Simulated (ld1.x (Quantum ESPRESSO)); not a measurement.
**Ti RRKJ: all-electron and pseudo phase curves**

ld1.x (Quantum ESPRESSO) 7.5 input, shortened:

```
&input
   title='Ti', zed=22., rel=1, dft='PBE', iswitch=3,
   config='[Ar] 3d2 4s0 4p0'
 /
 &inputp
   pseudotype=2, tm=.false., rho0=0.001, lloc=0,
   nlcc=.false.
 /
3
4P  2  1   0.00   0.00  2.30  2.30  0.0
3D  3  2   2.00   0.00  1.40  1.40  0.0
4S  1  0   0.00   0.00  1.95  1.95  0.0
 &test
   configts(1)='3d2 4s0 4p0'
 /
```

The phase is arctan(r·u′/u) with u = r·R(r), unwrapped; energies in Ry, scanned from -3 to 5 Ry. A pole is an energy at which the radial function vanishes at the test radius. The pseudo phase is shifted by a multiple of π to meet the all-electron one at the reference energy, and phase errors are pseudo minus all-electron; the curves can meet again beyond the range given. Levels narrower than the energy grid can be missing from the lists of poles.

Task: For each channel, where are the poles, and over which energies does the pseudopotential scatter like the atom?

Result:

```tsv
channel	radius (bohr)	reference energy (Ry)	poles, all-electron	poles, pseudo	unbroken range about the reference energy with phases within 0.05 rad	phase error 1 Ry above the reference energy (rad)
s	2.50	-1.24	1.74	0.09, 3.58	below -0.8	-0.141
p	2.50	-0.91	2.70	3.69	below 2.7	+0.035
d	2.50	-1.45	-1.14, 4.07	-1.12	below -0.5	+0.051
```

Note: ghost state, extra bound levels that the all-electron valence spectrum of the same l lacks: p at -90.3 eV. A true bound ghost makes a file unfit for plane-wave use.

Phases in the p channel:

```
E (Ry)  all-electron  pseudo
 -3.00         1.315   1.302
 -2.76         1.290   1.283
 -2.52         1.263   1.259
 -2.28         1.232   1.231
 -2.04         1.196   1.195
 -1.80         1.149   1.150
 -1.56         1.089   1.090
 -1.32         1.007   1.008
 -1.08         0.887   0.888
 -0.84         0.704   0.704
 -0.60         0.410   0.414
 -0.36        -0.019  -0.005
 -0.12        -0.485  -0.456
  0.12        -0.834  -0.798
  0.36        -1.055  -1.018
  0.60        -1.196  -1.160
  0.84        -1.292  -1.255
  1.08        -1.360  -1.322
  1.32        -1.411  -1.373
  1.56        -1.451  -1.412
  1.80        -1.484  -1.443
  2.04        -1.511  -1.468
  2.28        -1.535  -1.490
  2.52        -1.556  -1.508
  2.76        -1.575  -1.524
  3.00        -1.593  -1.538
  3.24        -1.610  -1.550
  3.48        -1.627  -1.562
  3.72        -1.643  -1.572
  3.96        -1.660  -1.582
  4.20        -1.678  -1.591
  4.44        -1.697  -1.599
  4.68        -1.718  -1.608
  4.92        -1.742  -1.616
```

The run behind this took 1.3 s of wall time on one thread (processor not recorded).
